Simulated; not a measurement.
Ti III, configuration [Ar] 3d2. All-electron calculation, scalar-relativistic Kohn-Sham, BLYP, spin-polarised, spherical densities, finite nucleus; open shells are filled with parallel spins first; Fermi nuclear charge, rms radius 3.5921 fm. Program: a radial shooting solver on a logarithmic mesh with Libxc functionals.

Local quantities along the radius. ELF = 1/(1 + alpha^2) is the electron localisation function; alpha = (tau - tau_W)/tau_unif compares the Pauli kinetic energy density with that of the uniform gas (summed over spins). tau is taken from the large components.

r (bohr),ELF,alpha
0.005713,1.000,0.01642
0.006545,1.000,0.01718
0.007439,1.000,0.01807
0.008523,1.000,0.01923
0.009687,1.000,0.02058
0.0111,1.000,0.02237
0.01261,0.999,0.02449
0.01445,0.999,0.02735
0.01642,0.999,0.03081
0.01882,0.999,0.03562
0.02139,0.998,0.04164
0.0245,0.997,0.05032
0.02785,0.996,0.06166
0.0319,0.994,0.07883
0.03626,0.990,0.1024
0.04154,0.981,0.1401
0.04722,0.963,0.1948
0.0541,0.924,0.2863
0.06148,0.849,0.4225
0.07044,0.705,0.6468
0.08006,0.526,0.9487
0.09172,0.362,1.329
0.1042,0.279,1.608
0.1194,0.272,1.636
0.1357,0.339,1.396
0.1555,0.480,1.041
0.1768,0.632,0.7633
0.2025,0.754,0.5711
0.2302,0.819,0.4707
0.2637,0.844,0.4293
0.2997,0.831,0.4516
0.3433,0.748,0.5807
0.3902,0.544,0.9148
0.4471,0.259,1.690
0.5081,0.135,2.529
0.5822,0.158,2.308
0.6617,0.343,1.383
0.758,0.635,0.7586
0.8616,0.784,0.5255
0.9871,0.830,0.4519
1.122,0.823,0.4641
1.285,0.771,0.5446
1.461,0.671,0.7008
1.674,0.499,1.003
1.902,0.309,1.495
2.179,0.153,2.354
2.477,0.073,3.577
2.838,0.033,5.429
3.225,0.015,8.000
3.695,0.006,12.57
4.2,0.002,20.80
4.811,0.001,39.85
5.468,0.000,83.68
6.265,0.000,215.8

On this mesh the ELF has minima near r = 0.12, 0.51 bohr, which separate the shells, and maxima near 0.26 (0.84), 0.99 (0.83).

Time and hardware: the run behind this took 0.16 s of wall time on one thread of Arm Neoverse V2. The host was shared, so the time is rough.
